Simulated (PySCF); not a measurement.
## How the electrostatic solvation energy scales with the dielectric constant

System: H$_{3}$BrSeSi, singlet, at a GFN2-xTB geometry. Level: PySCF with M062X/6-31G. Sums are taken with unrounded values, so a last digit can differ.

IEF-PCM at a fixed geometry gives E(solvent) - E(gas) = -2.73 kcal/mol in methanol (ε = 32.613). Other solvents: tetrahydrofuran (ε = 7.4257), chloroform (ε = 4.7113), toluene (ε = 2.3741).

Estimate the other solvents by scaling with f(ε) = (ε - 1)/(2ε + 1) (Onsager, for a dipole).

f = 0.4774 for methanol; each estimate is -2.73 × f(ε)/0.4774.
| solvent | f(ε) | estimate (kcal/mol) | IEF-PCM run (kcal/mol) |
|---|---|---|---|
| tetrahydrofuran | 0.4054 | -2.32 | -2.28 |
| chloroform | 0.3561 | -2.04 | -1.98 |
| toluene | 0.2390 | -1.37 | -1.30 |
The scaling leaves out higher multipoles, the cavity's shape and the solute's polarisation. Cavity and dispersion terms are in neither column.
